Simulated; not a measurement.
Results of a calculation; reference values are marked as such.
All-electron atom: Sc+ in [Ar] 3d2 (not the ground configuration).

Level of theory: scalar-relativistic Kohn-Sham, exchange-only PBE, spin-polarised, spherical densities, finite nucleus; open shells are filled with parallel spins first; Fermi nuclear charge, rms radius 3.5459 fm (a radial shooting solver on a logarithmic mesh with Libxc functionals).

Energy parts (eV):
| part | energy |
|---|---|
| total | -20761.945 |
| kinetic | 20939.334 |
| electron-nucleus | -49299.855 |
| Hartree | 8634.574 |
| exchange | -1035.998 |

Orbitals (lengths in bohr, moments of r in powers of bohr):
orbital  occ.  eigenvalue (eV)      <r^4>
1s down     1        -4400.312  0.0001326
1s up       1        -4400.290  0.0001326
2s up       1        -475.8323    0.03457
2s down     1        -475.4801    0.03446
2p up       3        -389.8984    0.02841
2p down     3        -389.6300    0.02828
3s up       1         -57.5968      3.046
3s down     1         -56.0808      3.018
3p up       3         -36.4374      5.028
3p down     3         -34.8774      4.977
4s up       0          -8.6591      327.1
3d up       2          -6.9527      87.65
4p up       0          -5.5905      836.1

The highest occupied level is 3d up at -6.953 eV. The configuration is held as typed, so some empty levels lie below it. Spin moment in Bohr magnetons: 2. The density falls to 0.001 e/bohr^3 at r = 3.77 bohr. The spin density at the nucleus is -0.5116 e/bohr^3 (1s 0.0082, 2s -0.3496, 3s -0.1702). Summed over all electrons, <r^2> = 25.02 bohr^2, which gives a Langevin (diamagnetic) susceptibility term of -19.8 x 10^-6 cm^3/mol. The electron density at the nucleus is 7293 e/bohr^3 (large components only).

The run behind this took 0.17 s on one thread (processor not recorded).
